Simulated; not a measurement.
The multiplicity was assumed; other spin states weren't computed.

B3LYP has the VWN-RPA correlation part, as in Gaussian. 

# CpCo(C4H4) (charge 0, multiplicity 1)

Calculation: B3LYP-D3(BJ)/def2-TZVP // r2SCAN-D4/def2-SVP.

```json
{
  "HOMO": "-6.03 eV",
  "dipole_moment": "0.30 D",
  "LUMO": "-0.52 eV",
  "HOMO–LUMO gap": "5.51 eV",
  "vertical ionisation energy (Delta-SCF)": "7.14 eV",
  "charge on the central atom (Mulliken)": "0.41 e",
  "total_energy": "-1731.2988 Ha",
  "cost": "very roughly 25 core-minutes"
}
```

```xyz
19

Co    -0.0020    -0.0001    -0.1392
C      1.2249    -0.0029     1.5099
H      2.3152    -0.0060     1.5011
C      0.3884     1.1578     1.4985
H      0.7304     2.1930     1.4849
C     -0.9768     0.7209     1.4820
H     -1.8562     1.3653     1.4622
C     -0.9808    -0.7143     1.4828
H     -1.8638    -1.3538     1.4637
C      0.3818    -1.1589     1.4999
H      0.7180    -2.1960     1.4873
C      1.0219    -0.0007    -1.8149
H      2.1102    -0.0007    -1.8883
C     -0.0095     1.0309    -1.8088
H     -0.0102     2.1197    -1.8754
C     -1.0411    -0.0006    -1.8021
H     -2.1303    -0.0005    -1.8613
C     -0.0096    -1.0321    -1.8082
H     -0.0104    -2.1209    -1.8742
```
